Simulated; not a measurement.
Program: an electronic-structure code. Geometries: PBE0-D4/def2-TZVP. ΔE: electronic, gas phase. CCSD(T)/CBS is the MP2 limit (def2-TZVPP, def2-QZVPP) plus CCSD(T) − MP2 in def2-TZVPP, frozen cores. This one scheme is used for every species. DFT in def2-TZVPP. Each species was taken in one conformer, which may not be the lowest.

Reaction (ligand exchange at the Si–C bond): `C[SiH]1C=N1` + NH₃ → `N[SiH]1C=N1` + CH₄

```json
{"level": "B97M-V", "ΔE (kJ/mol)": "-61.7"}
{"level": "ωB97X-V", "ΔE (kJ/mol)": "-63.0"}
```

Question: What does CCSD(T)/CBS give? (An estimate is asked.)

Answer: Computed: -60.8 kJ/mol. The listed levels differ from it by -0.9, -2.2 kJ/mol.

Largest T1 diagnostic among the species: 0.014.

From PBE to PBE0 (25 % exact exchange), in def2-TZVPP and without D4, ΔE moves by −4.5 kJ/mol. In def2-TZVPP, CCSD(T) changes the Hartree–Fock value by +17.1 kJ/mol (the triples alone add +2.5 kJ/mol) and MP2 changes it by +14.7 kJ/mol.

CCSD(T)/CBS has its own doubt, a few kJ/mol and more with outer-core shells, so smaller differences from it don't rank the levels.

Wall-clock times of runs on species here (4 to 9 atoms): PBE0-D4/def2-TZVPP single point (4 runs), 0.25 to 2.8 s each; PBE0-D4/def2-TZVP vibrational analysis (4 runs), 1.7 s to 1.7 min each. They ran on 2 threads of various AMD EPYC, Arm Neoverse and Intel Xeon processors (where recorded). Some hosts were shared, and the program was a development build.
